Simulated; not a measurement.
`[CH3][Zn][N](C)C` → `[CH3][ZnH]` + `C=NC`  (β-hydride elimination)

Computed with an electronic-structure code on PBE0-D4/def2-TZVP structures; ΔE is electronic, products minus reactants. CCSD(T)/CBS is the MP2 limit (def2-TZVPP, def2-QZVPP) plus CCSD(T) − MP2 in def2-TZVPP, frozen cores. Functionals use def2-TZVPP. B3LYP here is the variant with VWN-RPA as its local correlation; programs differ in this. HSE06 is defined as in plane-wave codes. Scalar relativity is left out up to krypton. One conformer a species, not always the lowest.

| level | ΔE (kJ/mol) | difference from CCSD(T)/CBS |
| --- | --- | --- |
| LDA (SPW92) | 160.1 | 35.9 |
| PBE-D4 | 121.3 | -2.9 |
| revPBE-D4 | 114.4 | -9.8 |
| BLYP-D4 | 101.6 | -22.6 |
| r2SCAN-D4 | 125.7 | 1.5 |
| B97M-V | 107.5 | -16.7 |
| PBE0-D4 | 129.9 | 5.7 |
| B3LYP-D4 | 111.5 | -12.7 |
| r2SCANh-D4 | 128.1 | 3.9 |
| r2SCAN0-D4 | 132.0 | 7.8 |
| HSE06-D4 | 129.8 | 5.6 |
| BHLYP-D4 | 120.1 | -4.1 |
| CAM-B3LYP-D4 | 120.7 | -3.5 |
| ωB97X-V | 125.0 | 0.8 |
| ωB97M-V | 117.7 | -6.5 |
| B2PLYP | 111.7 | -12.5 |
| PBE-QIDH | 135.3 | 11.1 |
| PBE | 113.1 | -11.1 |
| BLYP | 84.6 | -39.6 |
| r2SCAN | 123.2 | -1.0 |
| B3LYP | 98.5 | -25.7 |
| r2SCANh | 125.5 | 1.3 |
| r2SCAN0 | 129.2 | 5.0 |
| HSE06 | 123.0 | -1.2 |
| BHLYP | 109.6 | -14.6 |
| LC-ωPBE | 131.9 | 7.7 |
| RPA@PBE/def2-TZVPP | 108.5 | -15.7 |
| HF/def2-SVP | 100.0 | -24.2 |
| MP2/def2-SVP | 129.9 | 5.7 |
| CCSD/def2-SVP | 116.9 | -7.3 |
| CCSD(T)/def2-SVP | 115.1 | -9.1 |
| HF/def2-TZVPP | 83.9 | -40.3 |
| MP2/def2-TZVPP | 134.0 | 9.8 |
| SCS-MP2/def2-TZVPP | 118.9 | -5.3 |
| CCSD/def2-TZVPP | 115.8 | -8.4 |
| CCSD(T)/def2-TZVPP | 117.3 | -6.9 |
| MP2/def2-QZVPP | 138.5 | 14.3 |
| HF/CBS(def2) | 85.7 | -38.5 |
| MP2/CBS(def2) | 140.8 | 16.6 |
| CCSD/CBS(def2) | 122.6 | -1.6 |
| CCSD(T)/CBS | 124.2 | 0 |

Largest T1 diagnostic among the species: 0.014.

The D4 term adds +13.0 kJ/mol with B3LYP and +7.2 kJ/mol with PBE0; it sums over pairs of atoms, weighted by their polarisabilities, and B3LYP, whose exchange is more repulsive, gets the larger term. From BLYP to BHLYP (50 % exact exchange), in def2-TZVPP and without D4, ΔE moves by +25.0 kJ/mol.

CCSD(T)/CBS has its own doubt, a few kJ/mol, so smaller differences from it don't rank the levels.

Wall-clock times of runs on species here (6 to 14 atoms): BLYP-D4/def2-TZVPP single point (3 runs), 0.85 to 5.5 s each on 2 to 4 threads; PBE0-D4/def2-TZVPP single point (3 runs), 1 to 7.5 s each on 2 to 4 threads; B3LYP-D4/def2-TZVPP single point (3 runs), 1.4 to 15 s each on 2 to 4 threads; wB97X-V/def2-TZVPP single point (3 runs), 2.5 to 24 s each on 2 to 4 threads; wB97M-V/def2-TZVPP single point (3 runs), 3.4 to 34 s each on 2 to 4 threads; PBE0-D4/def2-TZVP vibrational analysis (3 runs), 20 s to 2.3 min each on 2 to 4 threads, plus one NVIDIA H100 GPU for one of the runs. The processor was Arm Neoverse V2 (where recorded). Some hosts and some GPUs were shared, so the times are rough. The program was a development build.
